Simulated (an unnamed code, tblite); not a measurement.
Cost and result up the ladder for (NaCCH)2 ring (C₄H₂Na₂) (8 atoms). Charge 0, multiplicity 1. Geometry: r2SCAN-D4/def2-SVP.

Cartesian coordinates in Å:
```
Na -0.6906 1.2753 0.4881
C 1.0418 1.0289 -1.1375
C 1.9304 0.7289 -1.9538
Na 0.6995 -1.2740 -0.4787
C -1.0361 -1.0281 1.1435
C -1.9337 -0.7293 1.9504
H 2.7096 0.5804 -2.6861
H -2.7210 -0.5820 2.6742
```

The unnamed code on 4 threads of Intel Xeon on a shared host; xTB runs through tblite. Times are rough, summed over both states, and most runs start from the orbitals of an earlier one. PBE0-D4/def2-TZVP serves as the yardstick here, not as an exact answer. The other state is a triplet.

The xTB rows come from tblite. HOMO above LUMO, or a gap near zero within one spin, warns that the state may not be the lowest or that an electron is smeared out.

xTB has no spin-polarisation term.

| level | functions | wall time | vertical triplet (eV) | difference from PBE0-D4/def2-TZVP (eV) | remarks |
| --- | --- | --- | --- | --- | --- |
| GFN1-xTB | 28 | – | 5.49 | 0.22 | – |
| GFN2-xTB | 26 | – | 3.63 | -1.64 | – |
| PBE-D4/def2-TZVP (with forces) | 200 | 38 s | 4.80 | -0.47 | gap within one spin near zero (triplet) |
| PBE0-D4/def2-TZVP | 200 | 42 s | 5.27 | 0.00 | – |
| r2SCAN-D4/def2-TZVP | 200 | 49 s | 5.01 | -0.26 | gap within one spin near zero (triplet) |
